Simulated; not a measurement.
`[BH2][AlH][CH2][SiH3]` and `[SiH3][CH2][AlH][SiH2]Cl` differ in one atom or group.

PBE0-D4/def2-TZVP geometries, multiplicity 1. Each molecule was computed in one conformer, which needn't be the lowest.

```json
{"property": "HOMO energy (PBE0/def2-TZVPP) / eV", "`[BH2][AlH][CH2][SiH3]`": "-7.37"}
{"property": "LUMO energy (ωB97M-V/def2-TZVPP) / eV", "`[BH2][AlH][CH2][SiH3]`": "-0.41"}
{"property": "HOMO–LUMO gap (PBE/def2-TZVPP) / eV", "`[BH2][AlH][CH2][SiH3]`": "2.87"}
{"property": "LUMO energy (PBE/def2-TZVPP) / eV", "`[BH2][AlH][CH2][SiH3]`": "-3.34"}
{"property": "HOMO–LUMO gap (B3LYP/def2-TZVPP) / eV", "`[BH2][AlH][CH2][SiH3]`": "4.65"}
{"property": "HOMO energy (B3LYP/def2-TZVPP) / eV", "`[BH2][AlH][CH2][SiH3]`": "-7.18"}
```

Q: Give the same properties after the change, and the shifts. (Estimate.)

A: the program gave:
```tsv
property	`[SiH3][CH2][AlH][SiH2]Cl`	shift
HOMO energy (PBE0/def2-TZVPP) / eV	-7.35	0.02
LUMO energy (ωB97M-V/def2-TZVPP) / eV	0.68	1.09
HOMO–LUMO gap (PBE/def2-TZVPP) / eV	4.34	1.47
LUMO energy (PBE/def2-TZVPP) / eV	-1.95	1.39
HOMO–LUMO gap (B3LYP/def2-TZVPP) / eV	5.87	1.22
HOMO energy (B3LYP/def2-TZVPP) / eV	-7.16	0.02
```

B3LYP here is the variant with VWN-RPA as its local correlation; programs differ in this.

Positive LUMOs are unbound, so they and the gaps depend on the basis.

Wall times of runs on species here (12 to 13 atoms): PBE0-D4/def2-TZVPP single point (2 runs), 4.3 to 6.5 s each on 2 to 4 threads; B97M-V/def2-TZVPP single point, 15 s on 2 threads; PBE0-D4/def2-TZVP relaxation (2 runs), 26 to 87 s each on 2 to 4 threads; PBE0-D4/def2-TZVP vibrational analysis, 3.5 min on 2 threads. They ran on Arm Neoverse V1 or Arm Neoverse V2. The hosts were shared, and the program was a development build.
